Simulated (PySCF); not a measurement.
Static response to an electric field

Species: C₆H₉Cl₂N.
Structure used (PBE0-D3(BJ)/def2-SVP), in Å, numbered top down from 1:
```
atom  x, y, z in Å
C1    -1.1093   -1.2595   -0.1067
C2    -0.5349    0.1447    0.1279
C3    -1.4618    1.1913   -0.5097
C4    -0.4695    0.3947    1.5762
N5    -0.3937    0.5833    2.7160
C6     0.8823    0.3518   -0.4575
C7     2.0232   -0.4183    0.1805
Cl8    3.5741    0.3333   -0.2802
Cl9    2.0386   -2.1404   -0.2799
H10   -0.5376   -2.0338    0.4189
H11   -1.0876   -1.4896   -1.1825
H12   -2.1526   -1.2989    0.2372
H13   -2.4762    1.1177   -0.0930
H14   -1.5197    1.0150   -1.5945
H15   -1.0914    2.2126   -0.3414
H16    0.8635    0.1387   -1.5380
H17    1.1351    1.4171   -0.3430
H18    1.9769   -0.3866    1.2769
```

Level: B3LYP/def2-SVPD (PySCF), static field, nuclei fixed, core orbitals frozen in the response. The polarisability tensor in these axes (au):

```
x   110.98   0.49  -1.99
y     0.49 101.26   2.93
z    -1.99   2.93  97.88
```

Diagonalise the tensor; give its mean and Δα, where Δα² is half the sum of the squared differences of the eigenvalues.

Principal values 95.93, 102.91 and 111.28 au; mean 103.37 au = 15.32 Å³ = 17.04 × 10⁻⁴⁰ C²·m²/J; Δα = 13.31 au (13 % of the mean).

What is the dipole moment, and where does it point?

(-2.00, 0.28, -3.22) D, 3.80 D in size, pointing from the negative to the positive side. Measured along this direction, the outermost atoms are H18 and N5 at the negative end and H14 at the positive end.

Find the Langevin capture rate constant for H3+ (3.023 u) meeting this molecule (165.011 u), k = 2.342 × 10⁻⁹ cm³/s × √(α in Å³ / reduced mass in u).

The reduced mass is 2.97 u, so k = 5.32 × 10⁻⁹ cm³/s. The formula leaves out the permanent dipole, which adds to the capture rate.

Give the principal axes and the span of the nuclei along them.

Largest value along (0.99, 0.01, -0.15), where the nuclei span 6.01 Å; middle along (0.07, 0.87, 0.48), 3.74 Å; least along (0.13, -0.49, 0.86), 4.08 Å. The strongest response lies along the longest span, while the other two are in reverse order.

Sum over states: ᾱ = Σ f/ω², ω in Eh. What share falls to these 10 lowest TDDFT singlets (eV, f)? 6.75, 0.0018; 6.81, 0.0201; 7.19, 0.0014; 7.33, 0.0078; 7.47, 0.0008; 7.54, 0.0008; 7.67, 0.0008; 7.86, 0.0319; 7.89, 0.0054; 7.93, 0.0108.

They add up to 1.08 au, 1.0 % of the 103.37 au; the largest single term is 0.38 au, from the state at 7.86 eV. Terms in order: 0.03, 0.32, 0.02, 0.11, 0.01, 0.01, 0.01, 0.38, 0.06, 0.13 au. Higher excitations give the rest. The strengths listed sum to 0.082.

One conformer (not necessarily the lowest) at the PBE0-D3(BJ)/def2-SVP geometry, without solvent, vibrations or thermal averaging.

Run time: the TDDFT B3LYP/def2-SVPD run behind this (18 atoms in its input) took 14 min (wall time) on one thread of Arm Neoverse N1, with a peak memory of 1.1 GiB. The host was shared, so the time is rough.
